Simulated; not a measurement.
Lv, configuration [Rn] 5f14 6d10 7s2 7p3 6f1 (a chosen configuration; the ground configuration is not known).

Method: Dirac Kohn-Sham, PBE, spin-unpolarised, spherical densities, point nucleus; open shells are shared between the two j in proportion to 2j + 1; computed with a radial shooting solver on a logarithmic mesh with Libxc functionals.

Energy parts (eV):
total: -1429009.50
kinetic: 2220478.83
electron-nucleus: -4127809.91
Hartree: 499070.64
exchange-correlation: -20749.05

Orbitals (lengths in bohr, moments of r in powers of bohr):
orbital	occ.	eigenvalue (eV)	<r^2>
1s1/2	2	-213590.6	0.0001205
2s1/2	2	-44248.64	0.001705
2p1/2	2	-42844.20	0.001087
2p3/2	4	-29393.65	0.002243
3s1/2	2	-11952.94	0.01145
3p1/2	2	-11346.17	0.01001
3p3/2	4	-8068.068	0.01604
3d3/2	4	-7258.974	0.01168
3d5/2	6	-6733.085	0.01318
4s1/2	2	-3486.877	0.05162
4p1/2	2	-3202.861	0.05016
4p3/2	4	-2257.386	0.07415
4d3/2	4	-1860.495	0.06991
4d5/2	6	-1716.182	0.07651
4f5/2	6	-1196.868	0.06467
4f7/2	8	-1153.914	0.06754
5s1/2	2	-948.5398	0.1974
5p1/2	2	-822.6753	0.2047
5p3/2	4	-544.9427	0.2975
5d3/2	4	-374.8674	0.3301
5d5/2	6	-337.1402	0.3611
6s1/2	2	-197.8906	0.7828
6p1/2	2	-150.9786	0.8829
5f5/2	6	-134.1219	0.4660
5f7/2	8	-125.6113	0.4880
6p3/2	4	-87.5427	1.373
6d3/2	4	-35.1781	2.095
6d5/2	6	-29.5967	2.389
7s1/2	2	-27.4437	4.163
7p1/2	1	-16.1664	5.787
7p3/2	2	-8.7976	10.58
6f5/2	0.428571	-0.4276	310.8
6f7/2	0.571429	-0.4275	310.9

The highest occupied level is 6f7/2 at -0.427 eV. The density falls to 0.001 e/bohr^3 at r = 4.54 bohr.

Run on one thread of a shared host, so times are rough (Arm Neoverse V2): 0.28 s of CPU time, 0.28 s wall, 17 iterations on 2728 mesh points.
